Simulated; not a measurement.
All-electron atom: Fr in [Rn] 7s1.

Method: scalar-relativistic Kohn-Sham, LDA (Slater exchange, VWN5 correlation), spin-polarised, spherical densities, point nucleus; open shells are filled with parallel spins first (spin-orbit coupling, left out, can overturn this in heavy ions); hard spherical wall at 5 bohr; computed with a radial shooting solver on a logarithmic mesh with Libxc functionals.

Energy parts (hartree):
total: -24245.7919
kinetic: 27932.6372
electron-nucleus: -60951.3024
Hartree: 9188.5894
exchange-correlation: -415.7160

Orbitals (lengths in bohr, moments of r in powers of bohr):
| orbital | occ. | eigenvalue (hartree) | <r^2> |
|---|---|---|---|
| 1s up | 1 | -3724.124 | 0.0003054 |
| 1s down | 1 | -3724.123 | 0.0003054 |
| 2s up | 1 | -681.1919 | 0.004599 |
| 2s down | 1 | -681.1915 | 0.004599 |
| 2p up | 3 | -575.7586 | 0.004007 |
| 2p down | 3 | -575.7582 | 0.004007 |
| 3s up | 1 | -167.8921 | 0.02950 |
| 3s down | 1 | -167.8917 | 0.02950 |
| 3p up | 3 | -138.1955 | 0.03105 |
| 3p down | 3 | -138.1951 | 0.03105 |
| 3d up | 5 | -110.2259 | 0.02576 |
| 3d down | 5 | -110.2256 | 0.02576 |
| 4s up | 1 | -40.46389 | 0.1384 |
| 4s down | 1 | -40.46331 | 0.1384 |
| 4p up | 3 | -30.74666 | 0.1600 |
| 4p down | 3 | -30.74602 | 0.1600 |
| 4d up | 5 | -20.23765 | 0.1767 |
| 4d down | 5 | -20.23694 | 0.1767 |
| 4f up | 7 | -8.82132 | 0.1864 |
| 4f down | 7 | -8.82059 | 0.1864 |
| 5s up | 1 | -7.99554 | 0.6280 |
| 5s down | 1 | -7.99412 | 0.6279 |
| 5p up | 3 | -5.11722 | 0.8078 |
| 5p down | 3 | -5.11543 | 0.8076 |
| 5d up | 5 | -1.96530 | 1.228 |
| 5d down | 5 | -1.96255 | 1.227 |
| 6s up | 1 | -0.91812 | 3.518 |
| 6s down | 1 | -0.91279 | 3.499 |
| 6p up | 3 | -0.32608 | 5.498 |
| 6p down | 3 | -0.31654 | 5.418 |
| 6d up | 0 | 0.23277 | 8.945 |
| 6d down | 0 | 0.25283 | 8.829 |
| 7s up | 1 | 0.25530 | 10.58 |
| 7s down | 0 | 0.28146 | 10.55 |
| 7p up | 0 | 0.57012 | 10.71 |
| 7p down | 0 | 0.59459 | 10.76 |

The highest occupied level is 7s up at 6.947 eV. The configuration is held as typed, so some empty levels lie below it. The pressure on the wall is 34.3 GPa. The density falls to 0.001 e/bohr^3 at r = 4.41 bohr. Spin moment in Bohr magnetons: 1.

Cost: the run behind this took 0.31 s (wall time) on one thread (processor not recorded).
